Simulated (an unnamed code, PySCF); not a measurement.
C$_{2}$H$_{6}$AlNO$_{2}$ (SMILES CC#N.[OH][AlH][OH]), singlet, at a GFN2-xTB geometry (such geometries of metal compounds can be far from the true shape). Base run: CASSCF(2,4)/6-31G (PySCF).

Input for PySCF:
```python
from pyscf import gto, scf, mcscf
import numpy

mol = gto.M(
    atom='''
Al   -0.14006366    0.34500019   -1.13996693
H    -1.23298641   -0.69160318   -1.35425091
O     1.30510264   -0.09874643   -1.81240200
H     2.12086049   -0.32842966   -2.22779609
O    -0.73338380    1.88128143   -0.98236774
H    -1.06413761    2.76365228   -0.92995859
C    -0.41083503   -1.62273248    2.77595186
C    -0.05029514   -0.77175269    1.68841245
N     0.24383375   -0.08536652    0.82175309
H    -0.83132967   -1.02720197    3.58576089
H     0.46898394   -2.15617188    3.13466100
H    -1.15436892   -2.34105148    2.43085402
''',
    basis='6-31g',
    verbose=4,
)

mf = scf.RHF(mol)
mf.kernel()
mc = mcscf.CASSCF(mf, 4, 2)
mc.fix_spin_(ss=0.0)
mc.kernel()
occ = numpy.linalg.eigvalsh(mc.fcisolver.make_rdm1(mc.ci, mc.ncas, mc.nelecas))[::-1]
ss = mc.fcisolver.spin_square(mc.ci, mc.ncas, mc.nelecas)[0]
print('natural occupations', occ.round(4), ' <S^2>', round(ss, 4))
```

Programs used: unnamed code, PySCF; a row that names a program was run with it.

The base run was repeated with changes; each row names its change, and settings that it needs were set with it.

```tsv
change	ΔE vs base (kcal/mol)	natural occupations	<S^2> of the state
base	0.000	1.98 0.02 0.00 0.00	0.00
conv_tol = 1e-5	10.28	2.00 0.00 0.00 0.00	0.00
solver = newton	0.000	1.98 0.02 0.00 0.00	0.00
code = unnamed; correction = SC-NEVPT2, all electrons	___	-	-
code = unnamed	-9.24	-	-
active space = 4 electrons, 5 orbitals	-43.95	1.94 1.93 0.06 0.06 0.00	0.00
active space = 4 electrons, 4 orbitals	___	___	0.00
correction = SC-NEVPT2	___	1.98 0.02 0.00 0.00	0.00
fix_spin_ = off	0.000	1.98 0.02 0.00 0.00	0.00
active space = 4 electrons, 3 orbitals	-8.78	2.00 1.94 0.06	0.00
orbitals = fixed (CASCI); correction = SC-NEVPT2	-349.2	2.00 0.00 0.00 0.00	0.00
```

**Question.** Complete the blanks.

**Answer.** 
- code = unnamed; correction = SC-NEVPT2, all electrons, ΔE vs base (kcal/mol): -354.2
- active space = 4 electrons, 4 orbitals, ΔE vs base (kcal/mol): -42.35
- active space = 4 electrons, 4 orbitals, natural occupations: 1.94 1.94 0.06 0.06
- correction = SC-NEVPT2, ΔE vs base (kcal/mol): -352.5

Active orbitals are taken around the Fermi level unless the row says otherwise; CASSCF can end in different local minima, and two programs can end on different orbitals. State-averaged rows give the lowest state.
